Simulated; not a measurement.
MgMe(SMe) (C2H6MgS), relaxed as a singlet with RKS PBE-D4/def2-SVP, starting from the GFN2-xTB geometry. Force threshold 0.02 eV/Å.

Start:

Cartesian coordinates in Å:
```
Mg -0.4015 -0.8991 1.4568
C -0.8553 -1.6634 -0.4653
H 0.0755 -1.8363 -1.0074
H -1.4314 -0.9096 -1.0045
H -1.4236 -2.5895 -0.4597
S 0.6861 1.1372 1.9033
C 0.8121 1.6104 0.1472
H 1.2791 0.8092 -0.4285
H 1.4363 2.4991 0.1063
H -0.1773 1.8422 -0.2483
```

```json
{"step": "1", "energy (eV)": "-18434.0423", "largest force component (eV/Å)": "0.821", "SCF passes": "27"}
{"step": "2", "energy (eV)": "-18434.2129", "largest force component (eV/Å)": "0.497", "SCF passes": "28"}
{"step": "3", "energy (eV)": "-18434.2894", "largest force component (eV/Å)": "0.234", "SCF passes": "29"}
{"step": "4", "energy (eV)": "-18434.3455", "largest force component (eV/Å)": "0.282", "SCF passes": "29"}
{"step": "5", "energy (eV)": "-18434.3949", "largest force component (eV/Å)": "0.263", "SCF passes": "27"}
{"step": "6", "energy (eV)": "-18434.4327", "largest force component (eV/Å)": "0.290", "SCF passes": "27"}
{"step": "7", "energy (eV)": "-18434.4560", "largest force component (eV/Å)": "0.352", "SCF passes": "27"}
{"step": "8", "energy (eV)": "-18434.4676", "largest force component (eV/Å)": "0.270", "SCF passes": "27"}
{"step": "9", "energy (eV)": "-18434.4730", "largest force component (eV/Å)": "0.183", "SCF passes": "28"}
{"step": "10", "energy (eV)": "-18434.4756", "largest force component (eV/Å)": "0.012", "SCF passes": "28"}
```

Force components are those of the run's own axes.

End:

| atom | x (Å) | y (Å) | z (Å) |
| --- | --- | --- | --- |
| Mg1 | -0.3267 | -0.6998 | 0.4720 |
| C2 | -1.1706 | -2.3068 | -0.5793 |
| H3 | -0.4128 | -2.8420 | -1.1903 |
| H4 | -1.9747 | -1.9709 | -1.2680 |
| H5 | -1.6200 | -3.0504 | 0.1131 |
| S6 | 0.6197 | 1.0501 | 1.6907 |
| C7 | 1.1302 | 2.2517 | 0.3810 |
| H8 | 1.7241 | 1.7830 | -0.4287 |
| H9 | 1.7715 | 3.0105 | 0.8706 |
| H10 | 0.2593 | 2.7746 | -0.0612 |

By distances, no bond broke or formed. The bond that changes most is S6–C7, from 1.82 to 1.85 Å (atoms count from 1).

No frequencies were taken in this run, so the end may be a saddle point.

Hardware: 4 threads of Intel Xeon on a shared host. Wall time 43 s.
